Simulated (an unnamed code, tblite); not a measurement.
Species of one formula, C3H6CuNO (singlet), each relaxed with r2SCAN-D4/def2-SVP in the unnamed code.

The xTB rows come from tblite. Correlated methods freeze 14 core orbitals.

A: At CCSD(T)/def2-SVP, MP2/def2-TZVP, PBE-QIDH/def2-TZVP the test of the restricted singlet for broken spin symmetry was undecided. B: At CCSD(T)/def2-SVP, MP2/def2-TZVP, PBE-QIDH/def2-TZVP the test of the restricted singlet for broken spin symmetry was undecided.

Other spin states weren't relaxed.

A: Cu(CNMe)(OMe) (C₃H₆CuNO)

Cartesian coordinates in Å:
```
C -0.677 -0.066 -0.800
C -1.361 -0.357 -3.275
C 1.533 0.338 3.208
Cu -0.157 0.125 0.879
N -0.986 -0.199 -1.929
O 0.315 0.318 2.564
H -2.439 -0.571 -3.346
H -0.805 -1.191 -3.729
H -1.145 0.563 -3.842
H 2.133 -0.591 3.066
H 1.399 0.449 4.307
H 2.192 1.182 2.895
```

B: Cu(NCMe)(OMe) (C₃H₆CuNO)

Cartesian coordinates in Å:
```
C 1.465 1.219 -0.967
C 2.338 1.943 -1.864
C -2.398 -1.996 1.693
Cu -0.332 -0.269 0.840
N 0.759 0.637 -0.243
O -1.364 -1.128 1.985
H 2.977 2.636 -1.294
H 1.748 2.527 -2.588
H 2.986 1.246 -2.418
H -3.225 -1.539 1.100
H -2.869 -2.372 2.629
H -2.083 -2.905 1.126
```

Problem. Estimate which lies lowest at each level, and how far above it the others are (eV).

Solution. 
```json
{"level": "GFN1-xTB", "A": "0.93", "B": "0.00"}
{"level": "GFN2-xTB", "A": "0.36", "B": "0.00"}
{"level": "HF/STO-3G", "A": "1.72", "B": "0.00"}
{"level": "HF/def2-SVP", "A": "0.69", "B": "0.00"}
{"level": "HF/def2-TZVP", "A": "0.69", "B": "0.00"}
{"level": "PBE-D4/def2-SVP", "A": "0.41", "B": "0.00"}
{"level": "PBE-D4/def2-TZVP", "A": "0.45", "B": "0.00"}
{"level": "revPBE-D4/def2-TZVP", "A": "0.45", "B": "0.00"}
{"level": "r2SCAN-D4/def2-TZVP", "A": "0.45", "B": "0.00"}
{"level": "PBE0-D4/def2-SVP", "A": "0.48", "B": "0.00"}
{"level": "PBE0-D4/def2-TZVP", "A": "0.50", "B": "0.00"}
{"level": "ωB97M-V/def2-TZVP", "A": "0.50", "B": "0.00"}
{"level": "PBE-QIDH/def2-TZVP", "A": "0.50", "B": "0.00"}
{"level": "MP2/def2-SVP", "A": "0.55", "B": "0.00"}
{"level": "MP2/def2-TZVP", "A": "0.49", "B": "0.00"}
{"level": "CCSD/def2-SVP", "A": "0.63", "B": "0.00"}
{"level": "CCSD(T)/def2-SVP", "A": "0.55", "B": "0.00"}
```
Point groups (tolerance 0.1 Å): A not assigned, B not assigned.

Time and hardware: timed runs behind this (inputs of 12 atoms), on AMD EPYC 9R14. Among them: PBE-D4/def2-SVP single point in the unnamed code (2 runs), 0.85 to 0.9 s each on 4 threads; PBE-D4/def2-TZVP single point in the unnamed code (2 runs), 2 to 2.1 s each on 4 threads; revPBE-D4/def2-TZVP single point in the unnamed code (2 runs), 1.7 to 2.7 s each on 4 threads; r2SCAN-D4/def2-TZVP single point in the unnamed code (2 runs), 3 to 3.2 s each on 4 threads; wB97M-V/def2-TZVP single point in the unnamed code (2 runs), 6.5 s each on 4 threads. The hosts were shared, and the unnamed code was a development build.
